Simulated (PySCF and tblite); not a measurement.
Values are calculated unless marked as measured or tabulated.
C₆H₁₂O, numbered as in [CH3:1][C@@H:2]1[CH2:3][CH2:4][CH2:5][O:6][CH2:7]1. Conformers came from 60 starts (ETKDG and KDG, MMFF94s, GFN2-xTB); geometries are GFN2-xTB. Energies: PBE0-D3(BJ)/def2-SVP (IEF-PCM, tetrahydrofuran), with GFN2-xTB thermal terms (modes under about 100 cm⁻¹ blended into free rotors). Symmetry numbers and mirror images are counted. Conformers within 2.5 kcal/mol (GFN2-xTB free energy) were kept, 5 at most. GIAO shieldings: B97-2/pcSseg-1 (IEF-PCM, tetrahydrofuran). Shifts are against TMS (¹H), TMS (¹³C) at the same level; of two unlike H on one atom, a is the less shielded. Run with PySCF (density fitting) and tblite.

The 6-ring runs over atoms 2–3–4–5–6–7.

| conformer | shape | point group | mirror pair | ΔE(DFT) | Δ(G−E) at 350 K | δ H5b (ppm) |
| --- | --- | --- | --- | --- | --- | --- |
| 1 | 6-ring chair (all substituents equatorial) | C1 | no | 0.00 | 0.00 | 3.45 |
| 2 | 6-ring chair (C1 axial) | C1 | no | 0.95 | 0.18 | 4.11 |

Energies in kcal/mol; the thermal term leaves out symmetry numbers and mirror images.

Task: Work out the weights at 350 K and the ¹H shift of H5b under fast exchange.

Result: RT = 0.696 kcal/mol. Each conformer gets RT ln(σ/g), with σ the rotational symmetry number and g = 2 for a mirror pair: 1: σ = 1, g = 1, G = 0.00 + 0.00 + 0.00 = 0.00, 0.00 above the lowest, exp(−ΔG/RT) = 1.000; 2: σ = 1, g = 1, G = 0.95 + 0.18 + 0.00 = 1.13, 1.13 above the lowest, exp(−ΔG/RT) = 0.197. The sum is 1.197, so the weights are 83.5, 16.5 %. The averaged shift is 3.55 ppm. At 298.15 K it is 3.53 ppm. At 298.15 K the leading conformer alone gives 3.45 ppm and bare DFT energies give 3.56 ppm.

The run behind this (19 atoms in its input) needed 67 s (wall time) on one thread of Arm Neoverse V1. The host was shared with other jobs.
